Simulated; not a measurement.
C₈H₁₄Pt, charge -1, doublet, at the geometry of the source list (the multiplicity is a formal guess) (core potentials on Pt) (a gas-phase anion, which may not be bound at this level); HF/def2-SVP.

Input for the program:
Input:
```yaml
crystal:
  periodic: [false, false, false]
  atoms:
    - {symbol: Pt, position_ang: [0.16180000, 0.05100000, 0.01550000]}
    - {symbol: C, position_ang: [-1.39160000, -1.62860000, 0.38650000]}
    - {symbol: C, position_ang: [-1.37300000, -1.34080000, -1.00580000]}
    - {symbol: C, position_ang: [-1.84130000, -0.01870000, -1.17920000]}
    - {symbol: C, position_ang: [-2.10100000, 0.53040000, 0.09820000]}
    - {symbol: C, position_ang: [-1.84340000, -0.47870000, 1.06440000]}
    - {symbol: H, position_ang: [-1.23010000, -2.59980000, 0.82940000]}
    - {symbol: H, position_ang: [-1.21520000, -2.06330000, -1.79310000]}
    - {symbol: H, position_ang: [-2.05930000, 0.45690000, -2.12360000]}
    - {symbol: H, position_ang: [-2.59460000, 1.47210000, 0.28690000]}
    - {symbol: H, position_ang: [-2.07700000, -0.41960000, 2.11710000]}
    - {symbol: C, position_ang: [0.96750000, 1.21530000, 1.51580000]}
    - {symbol: H, position_ang: [0.85600000, 0.66300000, 2.45400000]}
    - {symbol: H, position_ang: [0.37610000, 2.13480000, 1.57180000]}
    - {symbol: H, position_ang: [2.01590000, 1.48720000, 1.39820000]}
    - {symbol: C, position_ang: [1.14640000, 1.26460000, -1.32800000]}
    - {symbol: H, position_ang: [0.61060000, 2.21940000, -1.36410000]}
    - {symbol: H, position_ang: [1.07810000, 0.77940000, -2.30750000]}
    - {symbol: H, position_ang: [2.19560000, 1.46660000, -1.11470000]}
    - {symbol: C, position_ang: [1.86210000, -1.11470000, 0.10710000]}
    - {symbol: H, position_ang: [1.87550000, -1.74680000, -0.78490000]}
    - {symbol: H, position_ang: [1.77310000, -1.75130000, 0.99200000]}
    - {symbol: H, position_ang: [2.80770000, -0.57850000, 0.16400000]}
basis:
  gaussian:
    orbitals: def2-SVP
hamiltonian:
  xc: hf
total_charge: -1
magnetization: {spin_polarized: true, initial_magnetization: 1}
```

It wrote (shortened):

```
Functional definition: HF
2220 factors; integrals over basis functions are off by at most 1.3e-3 eV
mean field evaluation 1: about -11670.0454 eV, gradient 2.9e1 eV
mean field evaluation 2: about -11670.7587 eV, gradient 2.9e1 eV
mean field evaluation 4: about -11676.0442 eV, gradient 6.0e0 eV
mean field evaluation 8: about -11676.2539 eV, gradient 6.0e-1 eV
mean field evaluation 16: about -11676.2672 eV, gradient 1.4e-3 eV
mean field evaluation 32: about -11676.1060 eV, gradient 7.3e-1 eV
mean field evaluation 64: about -11676.1637 eV, gradient 6.1e-2 eV
mean field evaluation 96: about -11676.1449 eV, gradient 4.7e-1 eV
mean field evaluation 128: about -11676.2168 eV, gradient 1.2e0 eV
mean field evaluation 160: about -11676.2672 eV, gradient 4.1e-3 eV
mean field -11676.26722442 eV, -429.0949060394 hartree, gradient 7.9e-6 eV, S^2 0.789813; 3 other end points of the search recorded, 0 dependent functions left out
reference -11676.26722442 eV, -429.0949060394 hartree; 41, 40 occupied and 173, 174 virtual orbitals, 2220 factors
Total energy: -11676.26722442 eV, -429.0949060394 hartree
```
